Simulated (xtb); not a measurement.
The xtb input:
```
$ xtb mol.xyz --gfn 2 --uhf 2 --opt vtight --json

# file mol.xyz
2

S     -0.00458929    -0.04560240     0.98374292
S     -0.01744411    -0.00730779    -0.97384323
```

Question: What is the computed total energy at the end of the optimisation (GFN2-xTB in xtb 6.7.1)?

Answer: -6.4765 Eh
